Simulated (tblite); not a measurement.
C2H7Ge2O (doublet state).
Numbering: `[CH2:1]=[CH:2][GeH2:3][O:4][GeH2:5]` (hydrogens: H6, H7 on C1; H8 on C2; H9, H10 on Ge3; H11, H12 on Ge5)
Bond orders are those of one Lewis drawing.

Computed with GFN2-xTB (tblite), gas phase: L-BFGS steps from a force-field or distance-geometry start until the largest atomic force falls under 0.01 eV/Å.

Step 80: E = -427.7380 eV
```
atom  x, y, z in Å  |  force x, y, z in eV/Å
C1     -2.2300    0.4509    0.3513    0.026   0.011  -0.035
C2     -1.3124    0.4106   -0.6027   -0.053   0.028   0.080
Ge3    -0.0285   -1.0484   -0.8025    0.043  -0.004   0.008
O4      1.5307   -0.5236   -0.1978   -0.042  -0.026  -0.017
Ge5     2.8132    0.6675    0.0197   -0.001   0.019   0.013
H6     -2.3589   -0.3614    1.0519    0.035   0.001  -0.042
H7     -2.8978    1.2911    0.4776   -0.006  -0.008  -0.012
H8     -1.2157    1.2514   -1.2809    0.008  -0.013  -0.002
H9      0.2347   -1.4602   -2.2358   -0.017   0.012   0.012
H10    -0.3340   -2.2427    0.0659    0.011  -0.001   0.011
H11     3.6947   -0.1907    1.0413    0.001  -0.003  -0.006
H12     2.1051    1.7548    0.9832   -0.005  -0.017  -0.011
```

Step 81: E = -427.7386 eV
```
atom  x, y, z in Å  |  force x, y, z in eV/Å
C1     -2.2451    0.4481    0.3420    0.026   0.010  -0.032
C2     -1.3148    0.4133   -0.5998   -0.048   0.024   0.079
Ge3    -0.0274   -1.0450   -0.7932    0.030   0.016  -0.006
O4      1.5351   -0.5162   -0.2032   -0.032  -0.009  -0.005
Ge5     2.8195    0.6731    0.0162   -0.002   0.010   0.004
H6     -2.3826   -0.3695    1.0346    0.038  -0.008  -0.030
H7     -2.9163    1.2857    0.4681    0.006  -0.008  -0.030
H8     -1.2088    1.2567   -1.2731    0.006  -0.007   0.002
H9      0.2315   -1.4636   -2.2254   -0.023   0.005   0.016
H10    -0.3261   -2.2310    0.0873    0.006  -0.014   0.011
H11     3.7111   -0.1984    1.0152    0.008  -0.007  -0.003
H12     2.1251    1.7461    1.0025   -0.014  -0.011  -0.007
```

Step 82: E = -427.7391 eV
```
atom  x, y, z in Å  |  force x, y, z in eV/Å
C1     -2.2680    0.4426    0.3280    0.053   0.003  -0.051
C2     -1.3174    0.4178   -0.5943   -0.065   0.019   0.088
Ge3    -0.0259   -1.0393   -0.7781    0.004   0.031  -0.013
O4      1.5388   -0.5043   -0.2048   -0.008   0.010   0.011
Ge5     2.8284    0.6821    0.0097   -0.007  -0.004   0.007
H6     -2.4179   -0.3830    1.0082    0.038  -0.004  -0.023
H7     -2.9439    1.2773    0.4498    0.013  -0.009  -0.039
H8     -1.1981    1.2661   -1.2598    0.002  -0.006   0.015
H9      0.2272   -1.4703   -2.2069   -0.023  -0.001   0.007
H10    -0.3223   -2.2165    0.1142    0.007  -0.022   0.015
H11     3.7430   -0.2087    0.9721    0.004  -0.003  -0.008
H12     2.1572    1.7358    1.0330   -0.017  -0.014  -0.009
```

Step 83: E = -427.7393 eV
```
atom  x, y, z in Å  |  force x, y, z in eV/Å
C1     -2.2763    0.4398    0.3202   -0.031   0.011   0.028
C2     -1.3177    0.4219   -0.5900    0.050  -0.008  -0.027
Ge3    -0.0240   -1.0347   -0.7705   -0.035   0.032  -0.013
O4      1.5436   -0.4981   -0.2151    0.016   0.027   0.033
Ge5     2.8329    0.6871    0.0104   -0.004  -0.010  -0.032
H6     -2.4261   -0.3909    0.9912    0.011  -0.037   0.034
H7     -2.9570    1.2701    0.4409    0.002   0.002  -0.038
H8     -1.1951    1.2700   -1.2533    0.012   0.031  -0.005
H9      0.2183   -1.4746   -2.1972   -0.019  -0.011  -0.007
H10    -0.3183   -2.2046    0.1328    0.011  -0.021   0.011
H11     3.7472   -0.2139    0.9544    0.025  -0.019   0.007
H12     2.1737    1.7272    1.0473   -0.037   0.001   0.007
```

Task: Estimate the geometry and energy of step 84. (The exact step hangs on the optimiser's Hessian estimate; all steps are aligned on step 83, rigid shifts and turns removed.)

Result: E = -427.7397 eV, largest force 0.044 eV/Å
```
atom  x, y, z in Å  |  force x, y, z in eV/Å
C1     -2.2977    0.4342    0.3081    0.031  -0.009  -0.024
C2     -1.3199    0.4250   -0.5841   -0.016   0.007   0.023
Ge3    -0.0232   -1.0293   -0.7566   -0.034   0.020  -0.007
O4      1.5455   -0.4872   -0.2087    0.014   0.026   0.032
Ge5     2.8404    0.6950    0.0029   -0.004  -0.014   0.000
H6     -2.4616   -0.4028    0.9700    0.024   0.000   0.002
H7     -2.9811    1.2638    0.4200    0.005  -0.004  -0.032
H8     -1.1850    1.2790   -1.2390    0.002   0.012   0.020
H9      0.2170   -1.4811   -2.1797   -0.017  -0.006  -0.012
H10    -0.3193   -2.1957    0.1513    0.018  -0.016   0.015
H11     3.7839   -0.2222    0.9118    0.002   0.000  -0.009
H12     2.2022    1.7205    1.0750   -0.024  -0.017  -0.008
```

The energy changes by -0.0005 eV. The first-order estimate −F·Δx gives -0.0009 eV and the mean of the old and new forces, exact on a quadratic surface, -0.0004 eV. The step makes an angle of 86° with the force vector and moves no atom by more than 0.057 Å.

The cost below is that of the whole relaxation. On Arm Neoverse V2, one thread, no GPU, shared host, this took 0.39 s of wall time.
